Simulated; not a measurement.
Saddle point of CH₄BClO, singlet (CH₄BClO ([CH3][B]([OH])[Cl]) → CH₂BCl ([CH2][B][Cl]) + H₂O (still joined by a long B–O bond); bonds formed: O2–H4; bonds broken: C3–H4; bonds weakened to dative contacts: B1–O2), PBE0-D4/def2-TZVP structure:

B1  (0.060, 0.497, 0.436)
O2  (-0.365, -0.878, 1.004)
C3  (0.324, 0.259, -0.964)
H4  (0.212, -1.011, 0.016)
Cl5  (0.398, 1.730, 1.622)
H6  (-1.315, -1.057, 1.011)
H7  (0.996, 0.861, -1.565)
H8  (-0.309, -0.401, -1.560)
(Å)

Energies are electronic, without zero-point energy. Barriers and step energies count from the start structure reached by relaxing down the imaginary mode; all methods use the PBE0-D4 structures, on which another method's saddle can fall below an end. Basis: def2-TZVPP, with def2-QZVPP for the basis limit; cores frozen in the correlated methods. B3LYP uses VWN-RPA correlation. Extrapolation: Hartree–Fock as exp(−7.88 √X), correlation as X^−2.97.

```tsv
method	barrier (eV)	step energy (eV)
SPW92	3.262	2.956
PBE-D4	3.460	3.034
BLYP-D4	?	3.056
r2SCAN-D4	3.666	3.138
B97M-V	3.814	3.164
PBE0-D4	3.676	3.126
B3LYP-D4	3.760	3.130
r2SCAN0-D4	3.795	3.186
BHLYP-D4	?	3.242
CAM-B3LYP-D4	3.823	3.173
wB97X-V	3.844	3.206
wB97M-V	3.745	3.111
B2PLYP	?	3.146
PBE-QIDH	3.813	3.185
RPA on PBE	3.754	3.092
HF	4.462	3.413
MP2	3.745	3.125
CCSD	3.922	3.162
CCSD(T)	3.800	3.110
```

Fill in the withheld barriers. (An estimate is asked for; the value comes from the calculation.)

The calculation gives: BLYP-D4 3.597; B2PLYP 3.795; BHLYP-D4 4.019 eV. Each is the energy of the saddle less that of the start structure, by the same method.

For comparison, the barrier by CCSD(T) at an estimated basis limit (MP2 extrapolated from triple and quadruple zeta, plus CCSD(T) − MP2 in triple zeta) is 3.798 eV.

No T1 diagnostic of these runs exceeds 0.013.

Labels in which every atom is bracketed show which atoms are joined, not bond orders.

For scale, one of the runs: CCSD(T)/def2-TZVPP, 191 basis functions, launched by `dft run in.yaml --threads 2 --pin off --events-out ev --progress --plain --max-ram 4352MiB`. Hardware: 2 CPU threads of an Arm Neoverse V2, shared host. Wall time 66 s; peak host memory 2.1 GiB.
